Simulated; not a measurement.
```yaml
crystal:
  periodic: [false, false, false]
  atoms:
    - {symbol: C, position_ang: [-0.080521, -0.362409, 2.262831]}
    - {symbol: O, position_ang: [0.451444, -0.404960, 1.081889]}
    - {symbol: W, position_ang: [0.820385, 0.628103, -0.404427]}
    - {symbol: C, position_ang: [-0.644072, -0.185385, -2.275888]}
    - {symbol: S, position_ang: [2.522323, 1.094038, -0.982822]}
    - {symbol: S, position_ang: [-0.899457, 2.578918, -0.606463]}
    - {symbol: H, position_ang: [-1.023446, 0.130554, 2.873183]}
    - {symbol: H, position_ang: [-0.660346, -1.322869, 2.712584]}
    - {symbol: H, position_ang: [1.059941, -0.221419, 3.064408]}
    - {symbol: H, position_ang: [-0.273036, 0.366657, -3.129446]}
    - {symbol: H, position_ang: [-1.258289, -0.752187, -1.748790]}
    - {symbol: H, position_ang: [0.464596, -1.379464, -2.430855]}
basis:
  gaussian: {orbitals: def2-mTZVPP}
hamiltonian: {xc: {name: HF}}
correlation: {method: mp2, frozen_orbitals: {C: 9}}
output: {forces: true}
```

```sh
$ dft run in.yaml --threads 8 --pin off --events-out ev --progress --plain --max-ram 20889MiB
```

Shortened log:

```
Functional definition: HF
Error: "frozen_orbitals" has no count for O
```

Problem. What is wrong with this run?

Solution. Frozen orbitals are typed for one element alone, and the program wants a count for each. The input was rejected before any iteration.
